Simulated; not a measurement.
Reactions of `N[Si](N)([SiH3])Cl`.

Gas-phase electronic energies from the program, PBE0-D4/def2-TZVP geometries. CCSD(T)/CBS adds triple-zeta CCSD(T) − MP2 to the extrapolated MP2 energy (def2 sets, frozen cores). This one scheme is used for every species. DFT in def2-TZVPP. B3LYP here is the variant with VWN-RPA as its local correlation; programs differ in this. One conformer a species, not always the lowest.

| reaction | MP2/CBS(def2) (kJ/mol) | B3LYP-D4 (kJ/mol) | PBE-D4 (kJ/mol) | CCSD(T)/CBS(def2) (kJ/mol) |
| --- | --- | --- | --- | --- |
| `N[Si](N)([SiH3])Cl` + `OBCl` → `[SiH3]OBCl` + `N[SiH](N)Cl` | -98 | -87 | -61 | -91 |
| `N[Si](N)([SiH3])Cl` → `N[Si]N` + `[SiH3]Cl` | 150 | 137 | 148 | 142 |
| `N[Si](N)([SiH3])Cl` + SiH₄ → `N[Si](N)([SiH3])[SiH3]` + HCl | 137 | 126 | 110 | 127 |
| `N[Si](N)([SiH3])Cl` + silanol → `N[Si]([SiH3])(Cl)O[SiH3]` + NH₃ | -59 | -63 | -53 | -61 |
| `N[Si](N)([SiH3])Cl` + H–F → `N[Si](N)(F)Cl` + SiH₄ | -165 | -166 | -142 | -163 |
| `N[Si](N)([SiH3])Cl` + H₂ → `N[SiH](N)[SiH3]` + HCl | 114 | 103 | 103 | 103 |
| `N[Si](N)([SiH3])Cl` → `N[SiH](N)Cl` + `[SiH2]` | 244 | 229 | 248 | 230 |
| `N[Si](N)([SiH3])Cl` + HCl → `N[Si](N)(Cl)Cl` + SiH₄ | -124 | -113 | -99 | -114 |
| `N[Si](N)([SiH3])Cl` + CH₃OH → `CO[Si](N)([SiH3])Cl` + NH₃ | -47 | -49 | -42 | -47 |
| `N[Si](N)([SiH3])Cl` → `N[SiH](Cl)N[SiH3]` | -67 | -56 | -37 | -60 |

Largest T1 diagnostic: 0.014, for `[SiH2]`.

Wall-clock times of runs on species here (2 to 15 atoms): PBE0-D4/def2-TZVPP single point (21 runs), 0.05 to 14 s each on 2 to 4 threads, plus one NVIDIA H100 GPU for 3 of the runs; PBE0-D4/def2-TZVP vibrational analysis (17 runs), 0.15 s to 4.5 min each on 2 to 4 threads. They ran on various AMD EPYC, Arm Neoverse and Intel Xeon processors (where recorded). Some hosts and some GPUs were shared, so the times are rough. The program was a development build.
